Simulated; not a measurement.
Fr IV, configuration [Hg] 6p4 (the NIST ground configuration). Method: scalar-relativistic Kohn-Sham, LDA (Slater exchange, Perdew-Zunger correlation), spin-unpolarised, spherical densities, point nucleus; computed with a radial shooting solver on a logarithmic mesh with Libxc functionals.

Local quantities along the radius. ELF = 1/(1 + alpha^2) is the electron localisation function; alpha = (tau - tau_W)/tau_unif compares the Pauli kinetic energy density with that of the uniform gas; 4 pi r^2 rho is in e/bohr; s = |grad rho|/(2 (3 pi^2)^(1/3) rho^(4/3)) is the reduced gradient; -r V(r) is the screened charge that the Kohn-Sham potential presents (atomic units). tau is taken from the large components.

| r (bohr) | ELF | alpha | 4 pi r^2 rho | s | -r V(r) |
|---|---|---|---|---|---|
| 0.0007871 | 1.000 | 0.01997 | 11.95 | 1.059 | 86.54 |
| 0.001075 | 1.000 | 0.02217 | 18.39 | 0.8983 | 86.37 |
| 0.001481 | 0.999 | 0.02562 | 28.05 | 0.7798 | 86.12 |
| 0.002023 | 0.999 | 0.03095 | 41.25 | 0.7008 | 85.80 |
| 0.002764 | 0.998 | 0.03975 | 58.55 | 0.6522 | 85.35 |
| 0.003776 | 0.997 | 0.05528 | 79.24 | 0.6309 | 84.76 |
| 0.005158 | 0.993 | 0.08515 | 100.6 | 0.6354 | 83.96 |
| 0.007103 | 0.978 | 0.1513 | 117.7 | 0.6663 | 82.88 |
| 0.009704 | 0.914 | 0.3059 | 123.6 | 0.7143 | 81.50 |
| 0.01326 | 0.686 | 0.6767 | 117.3 | 0.7378 | 79.73 |
| 0.01811 | 0.382 | 1.273 | 109.2 | 0.6211 | 77.47 |
| 0.02474 | 0.376 | 1.288 | 118.4 | 0.3671 | 74.64 |
| 0.03407 | 0.637 | 0.7543 | 149.9 | 0.2847 | 71.02 |
| 0.04655 | 0.739 | 0.5938 | 168.0 | 0.3878 | 66.72 |
| 0.0636 | 0.517 | 0.9664 | 146.7 | 0.4750 | 61.61 |
| 0.08688 | 0.364 | 1.322 | 133.6 | 0.2828 | 55.70 |
| 0.1196 | 0.657 | 0.7229 | 158.1 | 0.2411 | 48.89 |
| 0.1635 | 0.616 | 0.7900 | 134.7 | 0.4441 | 41.74 |
| 0.2233 | 0.297 | 1.537 | 94.09 | 0.2986 | 34.33 |
| 0.3051 | 0.651 | 0.7316 | 110.4 | 0.1958 | 26.98 |
| 0.4168 | 0.644 | 0.7437 | 84.58 | 0.4621 | 20.37 |
| 0.574 | 0.316 | 1.472 | 40.53 | 0.4858 | 14.91 |
| 0.7841 | 0.615 | 0.7920 | 30.84 | 0.3656 | 10.76 |
| 1.071 | 0.558 | 0.8908 | 18.56 | 0.6073 | 7.670 |
| 1.463 | 0.373 | 1.297 | 8.648 | 0.6741 | 5.656 |
| 1.999 | 0.610 | 0.7995 | 4.464 | 0.8127 | 4.514 |
| 2.753 | 0.578 | 0.8544 | 1.410 | 1.664 | 3.885 |
| 3.761 | 0.131 | 2.575 | 0.1764 | 4.541 | 3.489 |
| 5.139 | 0.003 | 19.60 | 0.006062 | 18.25 | 3.199 |

On this mesh the ELF has minima near r = 0.021, 0.087, 0.22, 0.57, 1.5 bohr, which separate the shells, and maxima near 0.047 (0.74), 0.14 (0.71), 0.36 (0.72), 0.91 (0.66), 2.3 (0.66).

The run behind this took 0.23 s of wall time on one thread (processor not recorded).
